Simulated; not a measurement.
Results of a calculation; reference values are marked as such.
Ts, configuration [Rn] 5f14 6d10 7p5 6f2 (a chosen configuration; the ground configuration is not known).

Level of theory: Dirac Kohn-Sham, LDA (Slater exchange, VWN5 correlation), spin-unpolarised, spherical densities, finite nucleus; open shells fill j = l - 1/2 first; Fermi nuclear charge, rms radius 6.13 fm (estimated from 0.836 A^(1/3) + 0.57 fm) (a radial shooting solver on a logarithmic mesh with Libxc functionals).

Energy parts (hartree):
total: -53498.2972
kinetic: 80701.4360
electron-nucleus: -152115.2199
Hartree: 18659.4902
exchange-correlation: -744.0035

Orbitals (lengths in bohr, moments of r in powers of bohr; <r^-3> diverges for s and p1/2):
| orbital | occ. | eigenvalue (hartree) | <r^-3> | <r^2> |
|---|---|---|---|---|
| 1s1/2 | 2 | -7940.031 | - | 0.0001199 |
| 2s1/2 | 2 | -1650.870 | - | 0.001685 |
| 2p1/2 | 2 | -1617.940 | - | 0.001051 |
| 2p3/2 | 4 | -1103.078 | 88040 | 0.002198 |
| 3s1/2 | 2 | -447.6880 | - | 0.01129 |
| 3p1/2 | 2 | -429.6842 | - | 0.009714 |
| 3p3/2 | 4 | -304.2166 | 24470 | 0.01570 |
| 3d3/2 | 4 | -274.0740 | 4450 | 0.01142 |
| 3d5/2 | 6 | -253.9491 | 2836 | 0.01291 |
| 4s1/2 | 2 | -131.4283 | - | 0.05075 |
| 4p1/2 | 2 | -122.1758 | - | 0.04868 |
| 4p3/2 | 4 | -85.88168 | 7323 | 0.07244 |
| 4d3/2 | 4 | -71.07120 | 1315 | 0.06815 |
| 4d5/2 | 6 | -65.52384 | 804.7 | 0.07471 |
| 4f5/2 | 6 | -46.14696 | 222.2 | 0.06292 |
| 4f7/2 | 8 | -44.49045 | 199.2 | 0.06576 |
| 5s1/2 | 2 | -36.31018 | - | 0.1929 |
| 5p1/2 | 2 | -32.00120 | - | 0.1974 |
| 5p3/2 | 4 | -21.21800 | 2171 | 0.2888 |
| 5d3/2 | 4 | -14.83958 | 358.1 | 0.3190 |
| 5d5/2 | 6 | -13.36838 | 214.2 | 0.3495 |
| 6s1/2 | 2 | -7.96013 | - | 0.7564 |
| 6p1/2 | 2 | -6.28445 | - | 0.8375 |
| 5f5/2 | 6 | -5.72784 | 46.64 | 0.4435 |
| 5f7/2 | 8 | -5.39075 | 41.15 | 0.4643 |
| 6p3/2 | 4 | -3.75366 | 483.6 | 1.295 |
| 6d3/2 | 4 | -1.72087 | 59.66 | 1.884 |
| 6d5/2 | 6 | -1.48270 | 34.12 | 2.127 |
| 7s1/2 | 0 | -1.29402 | - | 3.709 |
| 7p1/2 | 2 | -0.84358 | - | 4.794 |
| 7p3/2 | 3 | -0.47933 | 64.42 | 8.209 |
| 7d3/2 | 0 | -0.12253 | 3.771 | 22.45 |
| 7d5/2 | 0 | -0.10778 | 2.087 | 26.23 |
| 6f5/2 | 2 | -0.01697 | 0.2366 | 98.17 |
| 6f7/2 | 0 | -0.01561 | 0.1484 | 114.2 |

The highest occupied level is 6f5/2 at -0.462 eV. The configuration is held as typed, so some empty levels lie below it. The electron density at the nucleus is 5.523e+07 e/bohr^3.

Cost: the run behind this took 0.38 s of wall time on one thread (processor not recorded).
